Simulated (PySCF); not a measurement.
Screening by computed properties: pick the candidate that meets the target.

All species are isolated and taken at one optimised geometry, non-relativistic unless stated; the electronic structure was computed with PySCF and density fitting.

Dipoles, sizes and rotational constants follow the conformer. The torsions of the flexible species, by atom-mapped SMILES:
- `[CH3:1][CH:2]([CH3:3])[CH2:4][C@H:5]([F:6])[C:7](=[O:8])[Cl:9]`: C1–C2–C4–C5 -70°, C2–C4–C5–F6 -62°, C4–C5–C7–O8 -81°
- `[CH:1]#[C:2][Si@@H:3]([O:4][CH2:5][CH3:6])[O:7][SiH2:8][Cl:9]`: C2–Si3–O4–C5 -55°, Si3–O4–C5–C6 158°, C2–Si3–O7–Si8 -67°, Si3–O7–Si8–Cl9 129°

The conformers of `CC(=O)[C@@H]1C[Si@@H](Cl)O[SiH2]1`, `C=C[P+]1(C)CC=CC1` and `O=C1CC[Si@@](Cl)(O[SiH3])C1` aren't listed.

Question: Wanted: HOMO energy above -7.4 eV (PBE0/pcSseg-1) and HOMO–LUMO gap below 7.7 eV (PBE0/pcSseg-1), at GFN2-xTB geometries. Which candidate meets both?
A. `CCO[Si@H](C#C)O[SiH2]Cl`
B. `C1C(CC[Si@]1(O[SiH3])Cl)=O`
C. `C([P+]1(C)CC=CC1)=C`
D. `CC(C)C[C@H](F)C(=O)Cl`
E. `C(=O)([C@@H]1C[Si@H](O[SiH2]1)Cl)C`

Answer: B. Computed values:
| species | HOMO energy | HOMO–LUMO gap |
| --- | --- | --- |
| C([P+]1(C)CC=CC1)=C | -11.75 eV | 6.16 eV |
| CC(C)C[C@H](F)C(=O)Cl | -8.60 eV | 7.27 eV |
| CCO[Si@H](C#C)O[SiH2]Cl | -8.46 eV | 8.16 eV |
| C(=O)([C@@H]1C[Si@H](O[SiH2]1)Cl)C | -7.64 eV | 6.79 eV |
| C1C(CC[Si@]1(O[SiH3])Cl)=O | -7.12 eV | 6.54 eV |

Timing: 5 timed runs behind this (PBE0/pcSseg-1 NMR shielding; inputs of 18 to 20 atoms) took 31 s to 1.8 min of wall time each (median 78 s), on one thread of Arm Neoverse N1 (where recorded). Some hosts were shared with other jobs, which can slow a run.
